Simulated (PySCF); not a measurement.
CH5FOSi (SMILES C[SiH](O)F), singlet, geometry from GFN2-xTB; HF/6-31G, IEF-PCM(dichloromethane) run with PySCF.

PySCF was given this input:
```python
from pyscf import gto, scf, solvent

mol = gto.Mole()
mol.atom = '''
    Si    0.136463   -0.199208    0.284913
    C     1.340403    0.704381   -0.859337
    O    -0.775382   -1.312734   -0.451758
    F    -0.867366    0.930348    0.864239
    H     0.699677   -0.902198    1.415225
    H     2.002188    0.010126   -1.368394
    H     1.961624    1.400694   -0.304533
    H     0.815116    1.277309   -1.621003
    H    -1.422145   -1.094562   -1.118145
'''
mol.basis = '6-31g'
mol.charge = 0
mol.spin = 0
mol.verbose = 4
mol.build()

mf = scf.RHF(mol)
mf = mf.PCM()
mf.with_solvent.method = 'IEF-PCM'
mf.with_solvent.eps = 8.93
mf.with_solvent.vdw_scale = 1.1
mf.kernel()
```

**Question.** Write the output that PySCF gives for this input, abridged.

**Answer.** 
```
PySCF version 2.14.0

[INPUT] verbose = 4
[INPUT] num. atoms = 9
[INPUT] num. electrons = 42
[INPUT] charge = 0
[INPUT] spin (= nelec alpha-beta = 2S) = 0
[INPUT] symmetry False subgroup None
[INPUT] Mole.unit = angstrom
[INPUT] Symbol           X                Y                Z      unit          X                Y                Z       unit  Magmom
[INPUT]  1 Si     0.136463000000  -0.199208000000   0.284913000000 AA    0.257877696137  -0.376448561822   0.538407539328 Bohr   0.0
[INPUT]  2 C      1.340403000000   0.704381000000  -0.859337000000 AA    2.532994566545   1.331087177347  -1.623911578705 Bohr   0.0
[INPUT]  3 O     -0.775382000000  -1.312734000000  -0.451758000000 AA   -1.465259621918  -2.480707734405  -0.853698894581 Bohr   0.0
[INPUT]  4 F     -0.867366000000   0.930348000000   0.864239000000 AA   -1.639084189759   1.758102920537   1.633175016168 Bohr   0.0
[INPUT]  5 H      0.699677000000  -0.902198000000   1.415225000000 AA    1.322197905657  -1.704907130130   2.674387654638 Bohr   0.0
[INPUT]  6 H      2.002188000000   0.010126000000  -1.368394000000 AA    3.783586969891   0.019135366737  -2.585889890498 Bohr   0.0
[INPUT]  7 H      1.961624000000   1.400694000000  -0.304533000000 AA    3.706932119374   2.646928044322  -0.575483965892 Bohr   0.0
[INPUT]  8 H      0.815116000000   1.277309000000  -1.621003000000 AA    1.540345999751   2.413764186442  -3.063251717098 Bohr   0.0
[INPUT]  9 H     -1.422145000000  -1.094562000000  -1.118145000000 AA   -2.687464559420  -2.068422406356  -2.112987817552 Bohr   0.0

nuclear repulsion = 182.717942640625
number of shells = 32
number of NR pGTOs = 132
number of NR cGTOs = 50
basis = 6-31g
ecp = {}

******** <class 'pyscf.solvent._attach_solvent.PCMRHF'> ********
method = PCMRHF
initial guess = minao
damping factor = 0
level_shift factor = 0
DIIS = <class 'pyscf.scf.diis.CDIIS'>
diis_start_cycle = 1
diis_space = 8
diis_damp = 0
SCF conv_tol = 1e-09
SCF conv_tol_grad = None
SCF max_cycles = 50
direct_scf = True
direct_scf_tol = 1e-13
******** <class 'pyscf.solvent.pcm.PCM'> (In testing) ********

WARN: PCM is an experimental feature. It is still in testing.
Features and APIs may be changed in the future.

lebedev_order = 29 (302 grids per sphere)
eps = 8.93
frozen = False
Set gradient conv threshold to 3.16228e-05
Initial guess from minao.
PCM E_diel = -0.000677149742494956
Solvent Energy = -0.000677149742494956
init E= -504.268925761947
  HOMO = -0.327253737769106  LUMO = 0.107278637391131  gap/eV = 11.82423
PCM E_diel = -0.0220392456703292
Solvent Energy = -0.0220392456703292
cycle= 1 E= -503.922070500236  delta_E= 0.347  |g|= 0.599  |ddm|= 2.43
  HOMO = -0.431412167974961  LUMO = 0.182209762018908  gap/eV = 16.69750
PCM E_diel = -0.016785970398002
Solvent Energy = -0.016785970398002
cycle= 2 E= -503.977919228086  delta_E= -0.0558  |g|= 0.343  |ddm|= 0.727
  HOMO = -0.451013863527757  LUMO = 0.177679455835243  gap/eV = 17.10762
PCM E_diel = -0.0185745019784073
Solvent Energy = -0.0185745019784073
cycle= 3 E= -503.997743155164  delta_E= -0.0198  |g|= 0.0341  |ddm|= 0.224
  HOMO = -0.446939213061196  LUMO = 0.183168691889043  gap/eV = 17.14611
PCM E_diel = -0.018518518725127
Solvent Energy = -0.018518518725127
cycle= 4 E= -503.998218371682  delta_E= -0.000475  |g|= 0.00506  |ddm|= 0.0664
  HOMO = -0.447349626418732  LUMO = 0.182869467848834  gap/eV = 17.14914
PCM E_diel = -0.0185517527929662
Solvent Energy = -0.0185517527929662
cycle= 5 E= -503.998229627084  delta_E= -1.13e-05  |g|= 0.00239  |ddm|= 0.0103
  HOMO = -0.447477147644785  LUMO = 0.182879000610324  gap/eV = 17.15286
PCM E_diel = -0.0185576204683332
Solvent Energy = -0.0185576204683332
cycle= 6 E= -503.998231238828  delta_E= -1.61e-06  |g|= 0.000538  |ddm|= 0.00298
  HOMO = -0.447476209978571  LUMO = 0.182902642504507  gap/eV = 17.15348
PCM E_diel = -0.0185604612855807
Solvent Energy = -0.0185604612855807
cycle= 7 E= -503.998231405642  delta_E= -1.67e-07  |g|= 0.000151  |ddm|= 0.00119
  HOMO = -0.447442453745459  LUMO = 0.182908899681936  gap/eV = 17.15273
PCM E_diel = -0.0185605514653151
Solvent Energy = -0.0185605514653151
cycle= 8 E= -503.998231416416  delta_E= -1.08e-08  |g|= 4.48e-05  |ddm|= 0.000268
  HOMO = -0.447450509477394  LUMO = 0.182905766282553  gap/eV = 17.15287
PCM E_diel = -0.0185604357068868
Solvent Energy = -0.0185604357068868
cycle= 9 E= -503.998231417443  delta_E= -1.03e-09  |g|= 6.13e-06  |ddm|= 9.2e-05
  HOMO = -0.447449538863532  LUMO = 0.182905946330557  gap/eV = 17.15285
PCM E_diel = -0.0185604288505514
Solvent Energy = -0.0185604288505514
cycle= 10 E= -503.998231417465  delta_E= -2.23e-11  |g|= 1.36e-06  |ddm|= 1.45e-05
  HOMO = -0.447449724763636  LUMO = 0.182905851865482  gap/eV = 17.15285
PCM E_diel = -0.0185604324154185
Solvent Energy = -0.0185604324154185
Extra cycle  E= -503.998231417465  delta_E= 4.55e-13  |g|= 5.58e-07  |ddm|= 2.43e-06
converged SCF energy = -503.998231417465
```
